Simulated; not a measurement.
Results of a calculation; reference values are marked as such.
Sg V, configuration [Hg] 5f14 6p5.75 6d2 6f0.25 (fractional occupations, a model configuration).

Level of theory: scalar-relativistic Kohn-Sham, PBEsol, spin-polarised, spherical densities, finite nucleus; open shells are filled with parallel spins first (spin-orbit coupling, left out, can overturn this in heavy ions); Fermi nuclear charge, rms radius 5.97 fm (estimated from 0.836 A^(1/3) + 0.57 fm) (a radial shooting solver on a logarithmic mesh with Libxc functionals).

Energy parts (hartree):
part                        energy
total                  -40441.5931
kinetic                 51225.9567
electron-nucleus      -105574.0816
Hartree                 14510.4091
exchange-correlation     -603.8773

Orbitals (lengths in bohr, moments of r in powers of bohr):
1s up: occ. 1; eigenvalue (hartree) -6089.098; <r^4> 8.806e-08
1s down: occ. 1; eigenvalue (hartree) -6089.098; <r^4> 8.806e-08
2s up: occ. 1; eigenvalue (hartree) -1208.247; <r^4> 0.00001113
2s down: occ. 1; eigenvalue (hartree) -1208.245; <r^4> 0.00001113
2p up: occ. 3; eigenvalue (hartree) -942.3431; <r^4> 0.00001217
2p down: occ. 3; eigenvalue (hartree) -942.3407; <r^4> 0.00001217
3s up: occ. 1; eigenvalue (hartree) -319.6664; <r^4> 0.0003930
3s down: occ. 1; eigenvalue (hartree) -319.6654; <r^4> 0.0003930
3p up: occ. 3; eigenvalue (hartree) -248.0651; <r^4> 0.0005382
3p down: occ. 3; eigenvalue (hartree) -248.0640; <r^4> 0.0005382
3d up: occ. 5; eigenvalue (hartree) -199.2800; <r^4> 0.0004272
3d down: occ. 5; eigenvalue (hartree) -199.2782; <r^4> 0.0004272
4s up: occ. 1; eigenvalue (hartree) -89.30915; <r^4> 0.007448
4s down: occ. 1; eigenvalue (hartree) -89.30696; <r^4> 0.007448
4p up: occ. 3; eigenvalue (hartree) -66.07447; <r^4> 0.01139
4p down: occ. 3; eigenvalue (hartree) -66.07237; <r^4> 0.01139
4d up: occ. 5; eigenvalue (hartree) -47.48775; <r^4> 0.01388
4d down: occ. 5; eigenvalue (hartree) -47.48532; <r^4> 0.01388
4f up: occ. 7; eigenvalue (hartree) -29.43513; <r^4> 0.01323
4f down: occ. 7; eigenvalue (hartree) -29.43284; <r^4> 0.01323
5s up: occ. 1; eigenvalue (hartree) -22.85214; <r^4> 0.1137
5s down: occ. 1; eigenvalue (hartree) -22.84703; <r^4> 0.1137
5p up: occ. 3; eigenvalue (hartree) -15.24863; <r^4> 0.2006
5p down: occ. 3; eigenvalue (hartree) -15.24417; <r^4> 0.2006
5d up: occ. 5; eigenvalue (hartree) -8.68052; <r^4> 0.3661
5d down: occ. 5; eigenvalue (hartree) -8.67561; <r^4> 0.3649
6s up: occ. 1; eigenvalue (hartree) -4.91167; <r^4> 2.368
6s down: occ. 1; eigenvalue (hartree) -4.88338; <r^4> 2.323
6p up: occ. 3; eigenvalue (hartree) -3.04301; <r^4> 5.889
6p down: occ. 2.75; eigenvalue (hartree) -2.99117; <r^4> 5.739
5f up: occ. 7; eigenvalue (hartree) -2.67166; <r^4> 1.368
5f down: occ. 7; eigenvalue (hartree) -2.65726; <r^4> 1.317
6d up: occ. 2; eigenvalue (hartree) -1.55599; <r^4> 23.02
6d down: occ. 0; eigenvalue (hartree) -1.48236; <r^4> 23.08
6f up: occ. 0.25; eigenvalue (hartree) -0.66701; <r^4> 274.3

The highest occupied level is 6f up at -18.150 eV. The configuration is held as typed, so some empty levels lie below it. The density falls to 0.001 e/bohr^3 at r = 3.56 bohr. Spin moment in Bohr magnetons: 2.5. Summed over all electrons, <r^2> = 48.32 bohr^2, which gives a Langevin (diamagnetic) susceptibility term of -38.3 x 10^-6 cm^3/mol. The electron density at the nucleus is 2.338e+07 e/bohr^3 (large components only).

Timing: the calculation behind this took 0.47 s of wall time on one thread of Arm Neoverse N1. The host was shared with other jobs, which can slow a run.
